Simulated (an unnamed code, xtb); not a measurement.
**CH2FInSi: which of two structures lies lower**

Structure a: `F/[SiH]=[CH]/[In]`, a singlet. Structure b: a singlet given by its coordinates. Both are isolated molecules in the gas phase, relaxed with PBE0-D3(BJ)/def2-SVP.

a (Å):

```xyz
6

C    -2.4860   -0.0775   -0.8085
F    -4.7404   -0.2217   -2.7872
In   -0.5163   -0.8824   -0.1560
Si   -3.3125   -0.6714   -2.1580
H    -2.8228   -1.7663   -3.0279
H    -2.9072    0.7394   -0.2049
```

b (Å):

```xyz
6

C    -2.0933   -0.5686   -1.3929
F    -4.5432   -1.0509   -2.0397
In   -3.6612    1.3016   -1.5092
Si   -3.3850   -1.7540   -0.9629
H    -1.1631   -0.5316   -0.8073
H    -1.9057   -0.3185   -2.4560
```

Close contacts (Å): C1–In3 2.44, C1–Si4 1.81, F2–In3 2.57, F2–Si4 1.73, In3–Si4 3.12, C1–H5 1.10, C1–H6 1.11.

Energies in hartree; the thermal terms are from PBE0-D3(BJ)/def2-SVP harmonic frequencies (ideal gas, rigid rotor, one conformer each, 298.15 K, 1 atm) and include the zero-point energy:

```
                               a           b
E, CCSD(T)/def2-TZVP  −617.527809  −617.540467
   zero-point energy     0.025225     0.027171
        H(298 K) − E     0.031964     0.033791
        G(298 K) − E    −0.006396    −0.003941
```

Task: Work out ΔE, ΔE₀, ΔH and ΔG for a → b in kcal/mol (1 Eh = 627.51 kcal/mol) and the equilibrium ratio [b]/[a].

Result: 1. ΔE = −617.540467 − (−617.527809) = −0.012658 Eh = −7.94 kcal/mol.
2. ΔE₀ = ΔE + ΔZPE = −0.012658 + (+0.001946) Eh = −6.72 kcal/mol.
3. ΔH = ΔE + (+0.001827) Eh = −6.80 kcal/mol.
4. ΔG = ΔE + (+0.002455) Eh = −6.40 kcal/mol, so ΔS = (ΔH − ΔG)/T = −5.5 J/(mol K).
5. kT = 0.9442 mEh, so K = [b]/[a] = exp(−ΔG/kT) = exp(+10.81) ≈ 4.9 × 10^4.

Structure b is favoured at this temperature. An error of 1 kcal/mol in ΔG would change K by a factor of 5.4. Mirror images and further conformers aren't counted.

Other levels gave ΔE = −13.3 (PBE0-D3(BJ)/def2-SVP); −6.5 (HF/def2-TZVP); −5.7 (MP2/def2-TZVP) kcal/mol. The correlated steps freeze 11 core orbitals; the filled d shell of In is correlated, in a basis made for valence electrons. Atoms past krypton carry core potentials in the def2 sets, without spin–orbit terms. Programs: unnamed code.

Hardware: 2 threads of Intel Xeon 6975P-C (Granite Rapids). The unnamed code was a development build.
